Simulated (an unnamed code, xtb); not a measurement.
One start relaxed at several levels (xtb for GFN2-xTB, else the unnamed code in def2-TZVP; the unnamed code runs restricted): C4H12Si, drawn as CC[SiH](C)C.

```xyz
17

C     -0.9252     1.3702    -1.0853
C      0.6281     0.2837     1.8517
C     -0.5118    -1.9075     0.0573
Si     0.7416    -0.5276     0.1733
C      0.4558     0.7344    -1.1863
H     -1.7170     0.5977    -1.1819
H     -1.0522     2.1078    -1.9053
H     -1.0398     1.8995    -0.1159
H     -0.4022     0.6607     2.0151
H      1.3448     1.1286     1.9025
H      0.8759    -0.4596     2.6370
H     -0.2794    -2.6803     0.8183
H     -1.5286    -1.5045     0.2419
H     -0.4701    -2.3601    -0.9545
H      2.0880    -1.0945     0.0100
H      1.2331     1.5234    -1.1085
H      0.5593     0.2282    -2.1691
```
Charge 0, spin multiplicity 1.

Bonds are judged by distance (1.2 times the sum of covalent radii, 1.32 for bridging hydrogen, 1.5 where pieces are held stiffly; atoms across a flat four-ring of two O, N, S or halogen bridges, and doubly bridged s-block atoms, are not joined).

```
level     first stationary point  lowering from it (kcal/mol)  final structure  point group  C–C bonds (Å)  C–Si bonds (Å)   C–H bonds (Å)  lowest mode (cm⁻¹)  rough cost (core-s, shared machine)
--------  ----------------------  ---------------------------  ---------------  -----------  -------------  --------------  --------------  ------------------  -----------------------------------
GFN2-xTB                 minimum                          0.0       same bonds           Cs          1.526  1.904 to 1.912  1.086 to 1.091                  45                                    -
PBE                      minimum                          0.0       same bonds           Cs          1.536  1.888 to 1.896  1.100 to 1.104                  64                                  400
PBE0                     minimum                          0.0       same bonds           Cs          1.527  1.876 to 1.883  1.093 to 1.096                  64                                  800
```

GFN2-xTB: Another start of this set ends 6.00 kcal/mol lower at this level (CCC[SiH2]C; Cs).
PBE: Another start of this set ends 12.9 kcal/mol lower at this level (C[Si](C)(C)C; Td).
PBE0: Another start of this set ends 13.0 kcal/mol lower at this level (C[Si](C)(C)C; Td).
